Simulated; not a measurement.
Lu XXI, configuration [Kr] 4d9.5 4f5 5p0.5 (fractional occupations, a model configuration).

Method: scalar-relativistic Kohn-Sham, PBE, spin-unpolarised, spherical densities, finite nucleus; Fermi nuclear charge, rms radius 5.37 fm; computed with a radial shooting solver on a logarithmic mesh with Libxc functionals.

Energy parts (eV):
total: -391907.52
kinetic: 428515.20
electron-nucleus: -936655.82
Hartree: 123809.50
exchange-correlation: -7576.40

Orbitals (lengths in bohr, moments of r in powers of bohr; <r^-3> diverges for s and p1/2; r(90%) holds 90 % of the orbital's charge):
| orbital | occ. | eigenvalue (eV) | <r^2> | <r^-3> | r(90%) |
|---|---|---|---|---|---|
| 1s | 2 | -63783.42 | 0.0005122 | - | 0.0351 |
| 2s | 2 | -11322.57 | 0.007923 | - | 0.127 |
| 2p | 6 | -10029.49 | 0.006497 | 16850 | 0.119 |
| 3s | 2 | -3000.844 | 0.05155 | - | 0.311 |
| 3p | 6 | -2612.539 | 0.05208 | 3707 | 0.317 |
| 3d | 10 | -2146.458 | 0.04326 | 484.2 | 0.298 |
| 4s | 2 | -1015.642 | 0.2417 | - | 0.661 |
| 4p | 6 | -883.0953 | 0.2670 | 933.6 | 0.700 |
| 4d | 9.5 | -710.8078 | 0.2917 | 110.2 | 0.744 |
| 4f | 5 | -519.5092 | 0.3024 | 22.65 | 0.785 |
| 5s | 0 | -475.9026 | 0.9037 | - | 1.26 |
| 5p | 0.5 | -426.9547 | 1.025 | 286.6 | 1.34 |
| 5d | 0 | -361.2050 | 1.210 | 33.65 | 1.47 |
| 5f | 0 | -290.8968 | 1.469 | 7.074 | 1.63 |
| 6p | 0 | -257.1256 | 2.759 | 133.6 | 2.17 |

The highest occupied level is 5p at -426.95 eV. The configuration is held as typed, so some empty levels lie below it. The density falls to 0.001 e/bohr^3 at r = 1.72 bohr. Summed over all electrons, <r^2> = 7.785 bohr^2, which gives a Langevin (diamagnetic) susceptibility term of -6.17 x 10^-6 cm^3/mol. The electron density at the nucleus is 1.176e+06 e/bohr^3 (large components only).

The calculation behind this took 0.14 s on one thread (processor not recorded).
